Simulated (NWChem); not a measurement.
|  | SMILES | formula | geometry optimised at |
|---|---|---|---|
| A | FB1CC=C1F | C3H3BF2 | PBE0/def2-SVP |
| B | C#CC1=COC1 | C5H4O | PBE0/def2-SVP |
| C | O(C=C)[SiH2]Cl | C2H5ClOSi | PBE0/def2-SVP |
| D | C1(C=CC=C1)=O | C5H4O | PBE0/def2-SVP |

**Question.** Rank by dipole moment, lowest first, as NWChem gives it at BLYP/def2-TZVP. Flexible species stand in one conformer each, which need not be the lowest.

**Answer.** B (0.37 D), C (1.09 D), A (1.70 D), D (3.08 D)
